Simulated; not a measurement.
Molecular dynamics of C3H11Al

Input file:

```yaml
crystal:
  periodic: [false, false, false]
  atoms:
    - { symbol: Al, position_ang: [-0.8569, 0.8399, -0.4025] }
    - { symbol: C, position_ang: [0.3907, -1.0233, 0.0618] }
    - { symbol: C, position_ang: [0.3072, -1.2152, -1.4627] }
    - { symbol: H, position_ang: [-2.3481, 0.4432, -0.3803] }
    - { symbol: H, position_ang: [-0.3997, 1.8051, -1.5206] }
    - { symbol: H, position_ang: [0.1918, 0.1761, 0.7627] }
    - { symbol: C, position_ang: [0.0989, 1.2827, 1.6279] }
    - { symbol: H, position_ang: [-0.257, -1.7714, 0.5361] }
    - { symbol: H, position_ang: [1.4097, -1.2535, 0.382] }
    - { symbol: H, position_ang: [0.3822, -2.2638, -1.7558] }
    - { symbol: H, position_ang: [-0.655, -0.8365, -1.8585] }
    - { symbol: H, position_ang: [1.0986, -0.6619, -1.9676] }
    - { symbol: H, position_ang: [1.1599, 1.5457, 1.6443] }
    - { symbol: H, position_ang: [-0.4201, 2.2388, 1.8064] }
    - { symbol: H, position_ang: [-0.1023, 0.6941, 2.527] }
magnetization:
  spin_polarized: true
basis:
  gaussian: { orbitals: STO-3G }
hamiltonian:
  xc: pbe0
  dispersion: d4
md:
  timestep: 0.5
  n_steps: 150
  ensemble: nve
  temperature: 100.0
  initial_velocities: maxwell_boltzmann
  seed: 955569
```

Launched with:

```bash
$ dft run input.yaml --threads 1 --pin off --max-ram 2048MiB --backend cpu --events-out ev --progress --plain --runs-dir out
```

It starts from a rough guess of a transition structure, not a stationary point.

Output, in part (step lines, the closing report, with atoms numbered from 0):

```
md step     0: t =     0.00 fs  T =   100.0 K  F+E_penalty+E_count = -9759.58305373 eV  E_kin = 0.168038 eV  conserved = -9759.41501573 eV  (23 SCF iters)
md step     1: t =     0.50 fs  T =    98.8 K  F+E_penalty+E_count = -9759.58089425 eV  E_kin = 0.166073 eV  conserved = -9759.41482164 eV  (22 SCF iters)
md step     2: t =     1.00 fs  T =   100.9 K  F+E_penalty+E_count = -9759.58402203 eV  E_kin = 0.169522 eV  conserved = -9759.41449954 eV  (22 SCF iters)
md step     3: t =     1.50 fs  T =   109.0 K  F+E_penalty+E_count = -9759.59740172 eV  E_kin = 0.183223 eV  conserved = -9759.41417855 eV  (22 SCF iters)
md step     4: t =     2.00 fs  T =   126.2 K  F+E_penalty+E_count = -9759.62606583 eV  E_kin = 0.212090 eV  conserved = -9759.41397564 eV  (25 SCF iters)
md step     5: t =     2.50 fs  T =   154.3 K  F+E_penalty+E_count = -9759.67328346 eV  E_kin = 0.259315 eV  conserved = -9759.41396834 eV  (26 SCF iters)
md step     6: t =     3.00 fs  T =   193.5 K  F+E_penalty+E_count = -9759.73935361 eV  E_kin = 0.325160 eV  conserved = -9759.41419320 eV  (26 SCF iters)
md step     7: t =     3.50 fs  T =   241.9 K  F+E_penalty+E_count = -9759.82109225 eV  E_kin = 0.406429 eV  conserved = -9759.41466344 eV  (26 SCF iters)
[... lines left out ...]
Total energy: -9761.51667491 eV, -358.7291212093 hartree
Atom 0 at    -0.985068     1.533147     0.094376 Å, force    -0.671827    -2.071030    -0.995921 eV/Å
Atom 1 at     1.121981    -2.456718    -0.552270 Å, force    -3.096762    -0.558272     2.811352 eV/Å
Atom 2 at     0.483432    -1.967385    -1.874409 Å, force     0.526010     0.518465     0.102730 eV/Å
Atom 3 at    -1.787838     0.261517     0.156300 Å, force    -0.326452     0.241154    -0.513431 eV/Å
Atom 4 at     0.086646     1.721155    -0.868565 Å, force     0.409143     0.351043    -1.312048 eV/Å
Atom 5 at     2.198175    -2.524016    -0.555782 Å, force     0.875258    -0.132591    -0.427170 eV/Å
Atom 6 at    -0.644876     2.270058     1.710247 Å, force     0.955829    -0.185537     0.482685 eV/Å
Atom 7 at     0.849237    -1.685563     0.307890 Å, force     0.559377    -1.969036    -2.052118 eV/Å
Atom 8 at     0.678245    -3.502704    -0.244808 Å, force     1.080065     2.373071    -0.577352 eV/Å
Atom 9 at     0.608127    -2.643295    -2.732672 Å, force     0.055299    -0.243531     0.303087 eV/Å
Atom 10 at    -0.591559    -1.756811    -1.745823 Å, force     0.247483    -0.099028     0.037983 eV/Å
Atom 11 at     0.992629    -1.030297    -2.138314 Å, force    -0.261103     0.140047    -0.183957 eV/Å
Atom 12 at     0.455788     2.289098     1.587459 Å, force    -0.380190     0.393394     1.034722 eV/Å
Atom 13 at    -1.025579     3.243886     1.953135 Å, force    -0.107189     0.453715     0.661671 eV/Å
Atom 14 at    -0.924187     1.464421     2.398441 Å, force     0.135058     0.788136     0.627767 eV/Å
Dipole moment:    -0.161691     0.162889    -0.141908 e Å
```

The steps, from the saved trajectory:

| time (fs) | T (K) | potential energy less start (eV) | conserved less start (meV/atom) |
| --- | --- | --- | --- |
| 0.0 | 100 | 0.000 | 0.00 |
| 2.5 | 154 | -0.090 | 0.07 |
| 5.0 | 392 | -0.493 | -0.17 |
| 7.5 | 391 | -0.485 | 0.24 |
| 10.0 | 865 | -1.292 | -0.41 |
| 12.5 | 872 | -1.296 | 0.10 |
| 15.0 | 1217 | -1.880 | -0.17 |
| 17.5 | 1257 | -1.943 | 0.02 |
| 20.0 | 1400 | -2.192 | -0.51 |
| 22.5 | 1110 | -1.697 | 0.05 |
| 25.0 | 1104 | -1.690 | -0.16 |
| 27.5 | 1008 | -1.522 | 0.19 |
| 30.0 | 1332 | -2.076 | -0.36 |
| 32.5 | 1374 | -2.141 | 0.01 |
| 35.0 | 1642 | -2.594 | -0.22 |
| 37.5 | 1553 | -2.441 | 0.06 |
| 40.0 | 1500 | -2.357 | -0.26 |
| 42.5 | 1245 | -1.925 | -0.01 |
| 45.0 | 1213 | -1.872 | -0.16 |
| 47.5 | 1086 | -1.656 | 0.07 |
| 50.0 | 1118 | -1.713 | -0.18 |
| 52.5 | 1040 | -1.579 | 0.04 |
| 55.0 | 1289 | -2.001 | -0.18 |
| 57.5 | 1473 | -2.309 | -0.07 |
| 60.0 | 1600 | -2.523 | -0.14 |
| 62.5 | 1548 | -2.435 | -0.12 |
| 65.0 | 1417 | -2.216 | -0.16 |
| 67.5 | 1299 | -2.018 | -0.16 |
| 70.0 | 1240 | -1.917 | -0.09 |
| 72.5 | 1187 | -1.827 | -0.05 |
| 75.0 | 1250 | -1.934 | -0.10 |

All steps were run. The conserved energy stayed within 0.52 meV per atom of its start (net change -0.099 meV per atom), so the integration is sound. The system heated up, since it started high on the potential surface and ran downhill. A run of 0.075 ps of so small a system gives no equilibrium averages. The orbitals stay closed-shell, which can raise the energy where a bond breaks towards radicals; this wasn't checked here. Limits of this set-up: minimal basis.

The step under study would form Al1–C7, C2–H6 and break Al1–C2, H6–C7. These pairs go: Al1–C7 2.29 → 1.81 Å, C2–H6 1.40 → 1.08 Å, Al1–C2 2.29 → 4.56 Å, H6–C7 1.41 → 6.02 Å. In the last frame they stand as after the step (other bonds may differ from the relaxed reactants and products). Also parted: Al1–H6 1.70 → 5.20 Å. It ends as C2H6 + CH5Al. Pairs count as bonded within 1.25 times the sum of covalent radii (0.12 Å more for H–H).

Last frame:

```xyz
15
Properties=species:S:1:pos:R:3
Al -0.985 1.533 0.094
C 1.122 -2.457 -0.552
C 0.483 -1.967 -1.874
H -1.788 0.262 0.156
H 0.087 1.721 -0.869
H 2.198 -2.524 -0.556
C -0.645 2.270 1.710
H 0.849 -1.686 0.308
H 0.678 -3.503 -0.245
H 0.608 -2.643 -2.733
H -0.592 -1.757 -1.746
H 0.993 -1.030 -2.138
H 0.456 2.289 1.587
H -1.026 3.244 1.953
H -0.924 1.464 2.398
```

The run took 4.6 min on 1 thread of Intel(R) Xeon(R) 6975P-C (Granite Rapids), with other jobs on the host, peak memory 0.16 GiB.
